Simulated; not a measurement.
Reactions of C₃H₆ClF (`CC(Cl)CF`).

Computed with an electronic-structure code on PBE0-D4/def2-TZVP structures; ΔE is electronic, products minus reactants. CBS: MP2 limit from def2 TZ/QZ plus the TZ coupled-cluster correction, frozen cores. This one scheme is used for every species, atoms too. Functionals use def2-TZVPP. B3LYP here is the variant with VWN-RPA as its local correlation; programs differ in this. No spin–orbit coupling; open shells (•) take unrestricted orbitals. Spin–orbit coupling would lower the free atoms: a little for C, Cl, F. For Ga outer-core shells are correlated without core-valence functions, so the limit isn't a true one: a few kJ/mol of doubt a bond, and 10 to 20 or more in all where bonds break to atoms. Scalar relativity is left out up to krypton. Each species was taken in one conformer, which may not be the lowest.

```csv
reaction,PBE0-D4 (kJ/mol),B2PLYP (kJ/mol),MP2/CBS(def2) (kJ/mol),B3LYP-D4 (kJ/mol),CCSD(T)/CBS(def2) (kJ/mol)
`CC(Cl)CF` + `[CH3][GaH][NH2]` → `C[NH][GaH][CH3]` + `FCCCl`,52,52,61,49,57
`CC(Cl)CF` + `OC(F)(F)F` → `FCOC(F)(F)F` + `CCCl`,34,31,43,30,38
`CC(Cl)CF` + HCl → `CC(Cl)CCl` + H–F,-22,-16,-39,-16,-27
`CC(Cl)CF` + H₂O → `CC(O)Cl` + `CF`,38,36,54,34,48
`CC(Cl)CF` + HCl → `CC(Cl)Cl` + `CF`,44,42,43,41,46
`CC(Cl)CF` → `FCCCCl`,5,5,7,4,6
`CC(Cl)CF` → 3 C• + Cl• + F• + 6 H•,4196,4121,4240,4157,4167
```

Largest T1 diagnostic: 0.013, for `C[NH][GaH][CH3]`.

Wall times of runs on species here (2 to 12 atoms): PBE0-D4/def2-TZVPP single point (15 runs), 0.15 to 5.5 s each; PBE0-D4/def2-TZVP vibrational analysis (13 runs), 0.8 s to 3.9 min each. They ran on 2 to 4 threads of various AMD EPYC, Arm Neoverse and Intel Xeon processors (where recorded). Some hosts were shared, and the program was a development build.
